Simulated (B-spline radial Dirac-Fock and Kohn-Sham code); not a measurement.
# Magnetic form factor of the 5f shell of Fm⁷⁺

System: the Fm⁷⁺ ion, configuration [Rn] 5f7.

The run's input, task.json:

```json
{"items": [{
  "Z": 100,
  "q": 7,
  "cfg": [[1, 0, 2], [2, 0, 2], [2, 1, 6], [3, 0, 2], [3, 1, 6], [3, 2, 10], [4, 0, 2], [4, 1, 6], [4, 2, 10], [4, 3, 14], [5, 0, 2], [5, 1, 6], [5, 2, 10], [5, 3, 7], [6, 0, 2], [6, 1, 6]],
  "A": 257,
  "rrms": 5.8852,
  "do": ["scatter"],
  "s": [0.0, 0.05, 0.1, 0.15, 0.2, 0.25, 0.3, 0.35, 0.4, 0.45, 0.5, 0.6, 0.7, 0.8, 0.9, 1.0, 1.1, 1.2, 1.4, 1.6, 1.8, 2.0, 2.5, 3.0, 3.5, 4.0, 5.0, 6.0],
  "pz": [0, 0.1, 0.14, 0.2, 0.28, 0.4, 0.56, 0.79, 1.1, 1.6, 2.2, 3.2, 4.5, 6.3, 8.9, 13.0, 18.0, 25.0, 35.0, 50.0, 71.0],
  "hv_scatter": [1000, 5000, 10000, 20000, 30000, 50000, 200000, 1000000]
}]}
```

Run with: `python xray_run.py task.json out`

Model: configuration-average Dirac-Fock orbitals. Program: a radial B-spline solver. ⟨j_K⟩ is the integral of the 5f radial density with the spherical Bessel function j_K(4πsr), s = sin θ/λ.

Hund's rules give S = 7/2, L = 0, J = 7/2 for 5f7, so g = 2.000, and the dipole approximation is F = ⟨j0⟩ + C₂⟨j2⟩ with C₂ = (2 − g)/g = 0.000.

```csv
s (Å⁻¹),⟨j0⟩,⟨j2⟩,⟨j4⟩,⟨j6⟩,F (dipole)
0,1.0000,0.0000,0.0000,0.0000,1.0000
0.05,0.9814,0.0074,0.0000,0.0000,0.9814
0.1,0.9275,0.0285,0.0003,0.0000,0.9275
0.15,0.8442,0.0601,0.0016,0.0000,0.8442
0.2,0.7397,0.0975,0.0047,0.0002,0.7397
0.25,0.6236,0.1359,0.0102,0.0005,0.6236
0.3,0.5051,0.1706,0.0185,0.0013,0.5051
0.35,0.3918,0.1984,0.0295,0.0028,0.3918
0.4,0.2895,0.2172,0.0425,0.0052,0.2895
0.45,0.2017,0.2264,0.0567,0.0087,0.2017
0.5,0.1299,0.2264,0.0709,0.0133,0.1299
0.6,0.0327,0.2045,0.0961,0.0252,0.0327
0.7,-0.0136,0.1647,0.1124,0.0391,-0.0136
0.8,-0.0259,0.1198,0.1179,0.0526,-0.0259
0.9,-0.0196,0.0785,0.1139,0.0636,-0.0196
1,-0.0057,0.0452,0.1027,0.0709,-0.0057
1.1,0.0089,0.0213,0.0874,0.0740,0.0089
1.2,0.0208,0.0060,0.0706,0.0734,0.0208
1.4,0.0326,-0.0053,0.0393,0.0636,0.0326
1.6,0.0315,-0.0023,0.0168,0.0481,0.0315
```

Radial moments of the shell: ⟨r²⟩ = 1.021, ⟨r⁴⟩ = 1.740, ⟨r⁶⟩ = 4.611 in powers of bohr.

Values without a named source are computed, but for edge energies of neutral atoms, which are taken from tables.
